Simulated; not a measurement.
A run on C4H13FHfN2Se (`C[N](C)[Hf]([F])([SeH])[N](C)C`) with other settings.

```yaml
crystal:
  periodic: [false, false, false]
  atoms:
    - {symbol: C, position_ang: [0.695098, -1.353324, -2.588153]}
    - {symbol: N, position_ang: [0.509029, -1.047536, -1.185546]}
    - {symbol: C, position_ang: [1.165063, -1.992010, -0.318148]}
    - {symbol: Hf, position_ang: [-0.554204, 0.613071, -0.777429]}
    - {symbol: F, position_ang: [-0.092176, 2.054795, -1.960822]}
    - {symbol: Se, position_ang: [-3.008740, -0.243928, -1.061020]}
    - {symbol: N, position_ang: [-0.251800, 1.143307, 1.144506]}
    - {symbol: C, position_ang: [-0.646592, 0.253696, 2.212508]}
    - {symbol: C, position_ang: [0.320471, 2.378453, 1.623476]}
    - {symbol: H, position_ang: [1.757705, -1.352441, -2.866787]}
    - {symbol: H, position_ang: [0.191531, -0.615107, -3.224675]}
    - {symbol: H, position_ang: [0.278144, -2.336441, -2.843824]}
    - {symbol: H, position_ang: [2.248380, -2.020826, -0.501572]}
    - {symbol: H, position_ang: [1.012900, -1.727326, 0.730295]}
    - {symbol: H, position_ang: [0.778731, -3.009358, -0.469755]}
    - {symbol: H, position_ang: [-3.555190, 1.074750, -0.699200]}
    - {symbol: H, position_ang: [0.214331, -0.054036, 2.822936]}
    - {symbol: H, position_ang: [-1.119157, -0.651143, 1.815450]}
    - {symbol: H, position_ang: [-1.378681, 0.728503, 2.880060]}
    - {symbol: H, position_ang: [1.225161, 2.197903, 2.220554]}
    - {symbol: H, position_ang: [-0.387582, 2.930065, 2.257626]}
    - {symbol: H, position_ang: [0.597576, 3.028923, 0.789511]}
basis:
  gaussian: {orbitals: x2c-TZVPPall, fitting: {mean_field: cc-pVTZ-jkfit}}
hamiltonian: {xc: {name: RPBE}, pseudopotentials: {relativity: scalar}}
```

```sh
$ dft run in.yaml --threads 4 --pin off --events-out ev --progress --plain --max-ram 66560MiB --backend cuda --devices 0, --max-vram 37GiB
```

Shortened log:

```
Functional definition: RPBE
Error: <dir> the basis set cc-pVTZ-JKFIT has no functions for Hf
```

It took 2 s on 4 threads of an AMD EPYC 7R13 on a shared host and a share of an NVIDIA H100 80 GB, with 0.74 GiB of host memory at the peak.
